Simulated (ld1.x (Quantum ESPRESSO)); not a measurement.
# Pseudopotential generation for Zr (Z = 40): PAW, BLYP, non-relativistic.

The input file (ld1.x (Quantum ESPRESSO) 7.5):

```
&input
   title='Zr', zed=40., rel=0, dft='BLYP', iswitch=3,
   config='[Kr] 4d2 4f-2 5s1.5 5p0',
   nld=4, rlderiv=3.40, eminld=-5.0, emaxld=5.0, deld=0.02
 /
 &inputp
   pseudotype=3, lpaw=.true., tm=.true., lloc=-1, rcloc=3.05,
   nlcc=.true., new_core_ps=.true., rcore=2.55,
   which_augfun='BESSEL', rmatch_augfun=1.90,
   file_pseudopw='Zr.UPF', file_wfcaegen='ae.wfc', file_wfcncgen='nc.wfc', file_beta='beta', file_chi='chi', file_wfcusgen='us.wfc'
 /
8
5S  1  0   1.50   0.00  2.35  3.00  0.0
5S  1  0   0.00   2.25  2.35  3.00  0.0
4P  2  1   6.00   0.00  2.40  2.65  0.0
5P  3  1   0.00   0.00  2.40  2.65  0.0
4D  3  2   2.00   0.00  2.60  3.15  0.0
4D  3  2   0.00   1.85  2.60  3.15  0.0
4F  4  3  -2.00  -0.15  2.95  3.15  0.0
4F  4  3  -2.00   1.40  2.95  3.15  0.0
 &test
   configts(1)='4p6 4d2 5s1.5 5p0'
 /
```

Command:

```bash
ld1.x < Zr.in > Zr.out
```

Resulting log (shortened: banner, matrices, multipoles, cross overlaps and the repeated all-electron block are left out):

```
[... start of the log left out ...]
       Zero norm: self consistency problem; state:  2 (l=  2, j=0.0)
       Zero norm: self consistency problem; state:  3 (l=  0, j=0.0)
       Zero norm: self consistency problem; state:  1 (l=  1, j=0.0)
       Zero norm: self consistency problem; state:  2 (l=  2, j=0.0)
       Zero norm: self consistency problem; state:  3 (l=  0, j=0.0)
       Zero norm: self consistency problem; state:  1 (l=  1, j=0.0)
       Zero norm: self consistency problem; state:  2 (l=  2, j=0.0)
       Zero norm: self consistency problem; state:  3 (l=  0, j=0.0)
       Zero norm: self consistency problem; state:  1 (l=  1, j=0.0)
       Zero norm: self consistency problem; state:  2 (l=  2, j=0.0)
       Zero norm: self consistency problem; state:  3 (l=  0, j=0.0)
       Zero norm: self consistency problem; state:  1 (l=  1, j=0.0)
       Zero norm: self consistency problem; state:  2 (l=  2, j=0.0)
       Zero norm: self consistency problem; state:  3 (l=  0, j=0.0)
       Zero norm: self consistency problem; state:  1 (l=  1, j=0.0)
       Zero norm: self consistency problem; state:  2 (l=  2, j=0.0)
       Zero norm: self consistency problem; state:  3 (l=  0, j=0.0)
       Zero norm: self consistency problem; state:  1 (l=  1, j=0.0)
       Zero norm: self consistency problem; state:  2 (l=  2, j=0.0)
       Zero norm: self consistency problem; state:  3 (l=  0, j=0.0)
       Zero norm: self consistency problem; state:  1 (l=  1, j=0.0)
       Zero norm: self consistency problem; state:  2 (l=  2, j=0.0)
       Zero norm: self consistency problem; state:  3 (l=  0, j=0.0)
       Zero norm: self consistency problem; state:  1 (l=  1, j=0.0)
       Zero norm: self consistency problem; state:  2 (l=  2, j=0.0)
       Zero norm: self consistency problem; state:  3 (l=  0, j=0.0)
       Zero norm: self consistency problem; state:  1 (l=  1, j=0.0)
       Zero norm: self consistency problem; state:  2 (l=  2, j=0.0)
       Zero norm: self consistency problem; state:  3 (l=  0, j=0.0)

 %%%%%%%%%%%%%%%%%%%%%%%%%%%%%%%%%%%%%%%%%%%%%%%%%%%%%%%%%%%%%%%%%%%%%%%%%%%%%%
     Error in routine run_pseudo (1):
     Errors in PS-KS equation
 %%%%%%%%%%%%%%%%%%%%%%%%%%%%%%%%%%%%%%%%%%%%%%%%%%%%%%%%%%%%%%%%%%%%%%%%%%%%%%

     stopping ...
```

The run stopped because the pseudo-atom solver did not find the valence states with the expected number of nodes, which is the usual sign of a ghost state.

The run took about 0.84 s on one core of a shared server CPU.
